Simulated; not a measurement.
Relaxation of [BrF2]+ (start shape: bent 150). Method: PBE/def2-TZVP, restricted.

Input:
```yaml
crystal:
  periodic: [false, false, false]
  atoms:
    - { symbol: Br, position_ang: [0.0, 0.0, -0.3112] }
    - { symbol: F, position_ang: [1.742, 0.0, 0.1556] }
    - { symbol: F, position_ang: [-1.742, 0.0, 0.1556] }
basis:
  gaussian: { orbitals: def2-TZVP }
hamiltonian:
  xc: pbe
total_charge: 1
magnetization:
  spin_polarized: false
relax:
  f_tol: 0.004
  max_steps: 150
  escape_saddle: false
```

Output:

```
[...]
integrals: 0.03 GiB planned
688 factors; their error is unknown
mean field: 0.23 GiB planned
mean field evaluation 1: about -75431.9972 eV, gradient 1.1e2 eV
mean field evaluation 2: about -75268.4862 eV, gradient 3.2e2 eV
mean field evaluation 4: about -75450.3410 eV, gradient 1.6e1 eV
mean field evaluation 8: about -75450.3663 eV, gradient 1.4e1 eV
mean field evaluation 16: about -75452.1320 eV, gradient 2.4e-3 eV
mean field evaluation 32: about -75450.2946 eV, gradient 1.5e1 eV
mean field -75452.13204393 eV, -2772.8147093224 hartree, gradient 8.7e-6 eV, S^2 0.000000; 4 other end points of the search recorded, 0 dependent functions left out
the calculation of the forces begins
reference -75452.13206588 eV, -2772.8147101292 hartree; 26, 26 occupied and 84, 84 virtual orbitals, 688 factors
relax step   1: F+E_penalty+E_count = -75452.13204393 eV  Δ(F+E_penalty+E_count) = +0.000e0 eV  max|allowed force component| = 1.429e0 eV/Å  Δτ_max = 0.0000 Å  (112 SCF iters, accepted)
these checks for a lower state are left out or cut short: starts, cluster_reference, orbital_swaps, neighbouring_geometries, increment
integrals: 0.03 GiB planned
688 factors; their error is unknown
mean field: 0.23 GiB planned
mean field -75452.70602079 eV, -2772.8358025828 hartree, gradient 1.6e-5 eV, S^2 0.000000; 0 other end points of the search recorded, 0 dependent functions left out
the calculation of the forces begins
reference -75452.70604231 eV, -2772.8358033740 hartree; 26, 26 occupied and 84, 84 virtual orbitals, 688 factors
relax step   2: F+E_penalty+E_count = -75452.70602079 eV  Δ(F+E_penalty+E_count) = -5.740e-1 eV  max|allowed force component| = 1.972e0 eV/Å  Δτ_max = 0.1949 Å  (36 SCF iters, accepted)
these checks for a lower state are left out or cut short: starts, cluster_reference, orbital_swaps, neighbouring_geometries, increment
integrals: 0.03 GiB planned
688 factors; their error is unknown
mean field: 0.24 GiB planned
mean field -75453.18253118 eV, -2772.8533140168 hartree, gradient 6.6e-6 eV, S^2 0.000000; 0 other end points of the search recorded, 0 dependent functions left out
the calculation of the forces begins
reference -75453.18255317 eV, -2772.8533148251 hartree; 26, 26 occupied and 84, 84 virtual orbitals, 688 factors
relax step   3: F+E_penalty+E_count = -75453.18253118 eV  Δ(F+E_penalty+E_count) = -4.765e-1 eV  max|allowed force component| = 1.762e0 eV/Å  Δτ_max = 0.1949 Å  (34 SCF iters, accepted)
these checks for a lower state are left out or cut short: starts, cluster_reference, orbital_swaps, neighbouring_geometries, increment
integrals: 0.03 GiB planned
688 factors; their error is unknown
mean field: 0.24 GiB planned
mean field -75453.31846555 eV, -2772.8583095129 hartree, gradient 6.1e-6 eV, S^2 0.000000; 0 other end points of the search recorded, 0 dependent functions left out
the calculation of the forces begins
reference -75453.31848745 eV, -2772.8583103175 hartree; 26, 26 occupied and 84, 84 virtual orbitals, 688 factors
relax step   4: F+E_penalty+E_count = -75453.31846555 eV  Δ(F+E_penalty+E_count) = -1.359e-1 eV  max|allowed force component| = 9.989e-1 eV/Å  Δτ_max = 0.0437 Å  (31 SCF iters, accepted)
these checks for a lower state are left out or cut short: starts, cluster_reference, orbital_swaps, neighbouring_geometries, increment
integrals: 0.03 GiB planned
688 factors; their error is unknown
mean field: 0.24 GiB planned
mean field evaluation 64: about -75453.2079 eV, gradient 7.5e0 eV
mean field -75453.41309886 eV, -2772.8617872227 hartree, gradient 4.3e-6 eV, S^2 0.000000; 0 other end points of the search recorded, 0 dependent functions left out
the calculation of the forces begins
reference -75453.41312091 eV, -2772.8617880330 hartree; 26, 26 occupied and 84, 84 virtual orbitals, 688 factors
relax step   5: F+E_penalty+E_count = -75453.41309886 eV  Δ(F+E_penalty+E_count) = -9.463e-2 eV  max|allowed force component| = 9.224e-2 eV/Å  Δτ_max = 0.1220 Å  (35 SCF iters, accepted)
these checks for a lower state are left out or cut short: starts, cluster_reference, orbital_swaps, neighbouring_geometries, increment
integrals: 0.03 GiB planned
688 factors; their error is unknown
mean field: 0.24 GiB planned
mean field -75453.41357015 eV, -2772.8618045423 hartree, gradient 4.2e-6 eV, S^2 0.000000; 0 other end points of the search recorded, 0 dependent functions left out
the calculation of the forces begins
reference -75453.41359220 eV, -2772.8618053527 hartree; 26, 26 occupied and 84, 84 virtual orbitals, 688 factors
relax step   6: F+E_penalty+E_count = -75453.41357015 eV  Δ(F+E_penalty+E_count) = -4.713e-4 eV  max|allowed force component| = 7.866e-3 eV/Å  Δτ_max = 0.0067 Å  (31 SCF iters, accepted)
these checks for a lower state are left out or cut short: starts, cluster_reference, orbital_swaps, neighbouring_geometries, increment
integrals: 0.03 GiB planned
688 factors; their error is unknown
mean field: 0.24 GiB planned
mean field -75453.41357132 eV, -2772.8618045854 hartree, gradient 4.2e-6 eV, S^2 0.000000; 0 other end points of the search recorded, 0 dependent functions left out
the calculation of the forces begins
reference -75453.41359337 eV, -2772.8618053957 hartree; 26, 26 occupied and 84, 84 virtual orbitals, 688 factors
relax step   7: F+E_penalty+E_count = -75453.41357132 eV  Δ(F+E_penalty+E_count) = -1.172e-6 eV  max|allowed force component| = 5.087e-4 eV/Å  Δτ_max = 0.0001 Å  (32 SCF iters, accepted)
integrals: 0.03 GiB planned
688 factors; their error is unknown
mean field: 0.24 GiB planned
mean field evaluation 96: about -75436.7430 eV, gradient 1.1e2 eV
mean field -75453.41357132 eV, -2772.8618045854 hartree, gradient 4.2e-6 eV, S^2 0.000000; 1 other end points of the search recorded, 0 dependent functions left out
the calculation of the forces begins
reference -75453.41359337 eV, -2772.8618053957 hartree; 26, 26 occupied and 84, 84 virtual orbitals, 688 factors
Total energy: -75453.41359337 eV, -2772.8618053957 hartree
Atom 0 at    -0.000000    -0.000000    -0.729685 Å, force    -0.000000    -0.000000    -0.000509 eV/Å
Atom 1 at     1.314400     0.000000     0.364843 Å, force     0.000035     0.000000     0.000254 eV/Å
Atom 2 at    -1.314400     0.000000     0.364843 Å, force    -0.000035     0.000000     0.000254 eV/Å
Dipole moment:    -0.000000     0.000000    -0.383194 e Å
```

Vibrations at the relaxed geometry, end of the output:

```
these checks for a lower state are left out or cut short: stability, starts, cluster_reference, orbital_swaps, neighbouring_geometries, increment
integrals: 0.03 GiB planned
688 factors; their error is unknown
mean field: 0.24 GiB planned
mean field evaluation 64: about -75453.4136 eV, gradient 3.6e-5 eV
mean field -75453.41355032 eV, -2772.8618038136 hartree, gradient 1.4e-6 eV, S^2 0.000000; 0 other end points of the search recorded, 0 dependent functions left out
the calculation of the forces begins
reference -75453.41357237 eV, -2772.8618046239 hartree; 26, 26 occupied and 84, 84 virtual orbitals, 688 factors
Total energy: -75453.41359337 eV, -2772.8618053957 hartree
Atom 0 at     0.000000     0.000000    -0.729685 Å, force    -0.000000     0.000000    -0.000511 eV/Å
Atom 1 at     1.314400     0.000000     0.364843 Å, force     0.000036    -0.000000     0.000255 eV/Å
Atom 2 at    -1.314400     0.000000     0.364843 Å, force    -0.000036    -0.000000     0.000255 eV/Å
Dipole moment:    -0.000000    -0.000000    -0.383193 e Å
Vibrations: 257.11 719.69 724.08 cm⁻¹, zero-point energy 0.105441 eV
```

Outcome: the intended bonds are there, in a shape that is bent, 100°; minimum. Bonds are judged by distance (1.2 times the sum of covalent radii, 1.32 for bridging hydrogen, 1.5 where pieces are held stiffly; atoms across a flat four-ring of two O, N, S or halogen bridges, and doubly bridged s-block atoms, are not joined).
